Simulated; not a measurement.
Fm25+, 75 electrons, occupied as [Xe] 4f14 5d7.

Method: non-relativistic Kohn-Sham, PBE, spin-polarised, spherical densities, point nucleus; open shells are filled with parallel spins first (spin-orbit coupling, left out, can overturn this in heavy ions); relativity is left out, which matters for an element this heavy; computed with a radial shooting solver on a logarithmic mesh with Libxc functionals.

Energy parts (eV):
total: -845039.07
kinetic: 844911.73
electron-nucleus: -1956341.90
Hartree: 279269.72
exchange-correlation: -12878.63

Orbitals (lengths in bohr, moments of r in powers of bohr; r(max) is where P^2 peaks):
orbital,occ.,eigenvalue (eV),r(max)
1s up,1,-120094.0,0.01004
1s down,1,-120094.0,0.01004
2s up,1,-21711.40,0.05418
2s down,1,-21710.24,0.05418
2p up,3,-21084.97,0.04189
2p down,3,-21084.06,0.04189
3s up,1,-6090.172,0.1456
3s down,1,-6089.642,0.1456
3p up,3,-5778.728,0.1362
3p down,3,-5778.223,0.1362
3d up,5,-5197.331,0.1058
3d down,5,-5196.556,0.1058
4s up,1,-2052.483,0.3134
4s down,1,-2051.750,0.3134
4p up,3,-1904.222,0.3092
4p down,3,-1903.413,0.3093
4d up,5,-1626.993,0.2953
4d down,5,-1625.991,0.2954
4f up,7,-1240.678,0.2456
4f down,7,-1239.665,0.2456
5s up,1,-891.8146,0.6158
5s down,1,-887.2564,0.6153
5p up,3,-827.6951,0.6264
5p down,3,-823.1348,0.6259
5d up,5,-711.4559,0.6478
5d down,2,-706.9430,0.6474

The highest occupied level is 5d down at -706.94 eV. The density falls to 0.001 e/bohr^3 at r = 1.59 bohr.

Cost: the run behind this took 0.2 s on one thread (processor not recorded).
